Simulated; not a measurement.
Reactions of Cl₃FSn (`[F][Sn]([Cl])([Cl])[Cl]`).

Computed with an electronic-structure code on PBE0-D4/def2-TZVP structures; ΔE is electronic, products minus reactants. CBS: MP2 limit from def2 TZ/QZ plus the TZ coupled-cluster correction, frozen cores. This one scheme is used for every species. Functionals use def2-TZVPP. def2 core potentials past Kr. For Br, Sn outer-core shells are correlated without core-valence functions, which leaves a few kJ/mol of doubt a bond. Scalar relativity is left out up to krypton. One conformer a species, not always the lowest.

| reaction | LDA (SPW92) (kJ/mol) | CCSD(T)/CBS(def2) (kJ/mol) |
| --- | --- | --- |
| `[F][Sn]([Cl])([Cl])[Cl]` + NH₃ → `[NH2][Sn]([Cl])([Cl])[Cl]` + H–F | 32 | 33 |
| `[F][Sn]([Cl])([Cl])[Cl]` + HBr → `[F][Sn]([Cl])([Cl])[Br]` + HCl | -15 | -18 |
| `[F][Sn]([Cl])([Cl])[Cl]` + CH₄ → `[CH3][Sn]([Cl])([Cl])[Cl]` + H–F | 34 | 35 |
| `[F][Sn]([Cl])([Cl])[Cl]` + H₂ → `[Cl][SnH]([Cl])[Cl]` + H–F | 9 | 20 |
| `[F][Sn]([Cl])([Cl])[Cl]` + SiH₄ → `[F][Sn]([SiH3])([Cl])[Cl]` + HCl | 13 | 30 |
| `[F][Sn]([Cl])([Cl])[Cl]` → Cl₂ + `[F][Sn][Cl]` | 269 | 287 |

Largest T1 diagnostic: 0.016, for `[F][Sn][Cl]`.

Wall-clock times of runs on species here (2 to 8 atoms): PBE0-D4/def2-TZVPP single point (15 runs), 0.05 to 10 s each; PBE0-D4/def2-TZVP vibrational analysis (15 runs), 0.15 s to 8.9 min each. They ran on 2 to 4 threads of various AMD EPYC, Arm Neoverse and Intel Xeon processors (where recorded). Some hosts were shared with other jobs. The program was a development build.
